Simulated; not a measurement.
Frontier orbitals of `I[SiH]1C[SiH2]1`.

```
atom   x (Å)   y (Å)   z (Å)
  I1  -1.532  -2.208   1.685
 Si2  -0.909  -0.051   0.750
  C3  -0.182  -0.073  -0.990
 Si4   1.211   0.446   0.204
  H5  -1.960   0.957   1.018
  H6  -0.560   0.672  -1.688
  H7  -0.062  -1.041  -1.472
  H8   2.296  -0.544   0.393
  H9   1.698   1.841   0.101
```

Charge 0, multiplicity 1. Correlated methods include outer-core shells of I, which these sets cover unevenly. I: def2 effective core potential. All single points use the PBE0-D4/def2-TZVP geometry. Basis def2-TZVPP, the Gaussian-basis code of the program.

```csv
functional,HOMO (eV),LUMO (eV),gap (eV)
PBE,-5.72,-1.99,3.73
revPBE,-5.67,-1.91,3.76
BLYP,-5.56,-1.83,3.73
B97M-V,-5.95,-1.77,4.18
PBE0,-6.72,-1.17,5.55
ωB97M-V,-8.69,0.62,9.31
```

A quarter of exact exchange (PBE0) shifts PBE's HOMO by −1.00 eV and its LUMO by +0.82 eV; full exchange at long range (ωB97M-V) shifts them by −2.97 and +2.62 eV. The gap opens from 3.73 to 9.31 eV, since occupied levels lose self-interaction and empty ones feel all the electrons. A positive LUMO is unbound and depends on the basis.

Wall-clock times of runs on this molecule (9 atoms): PBE0-D4/def2-TZVPP single point, 3.4 s; B97M-V/def2-TZVPP single point, 10 s; PBE0-D4/def2-TZVP relaxation, 31 s; PBE0-D4/def2-TZVP vibrational analysis, 1.9 min. They ran on 4 threads of Arm Neoverse V2. The hosts were shared, so the times are rough. The program was a development build.
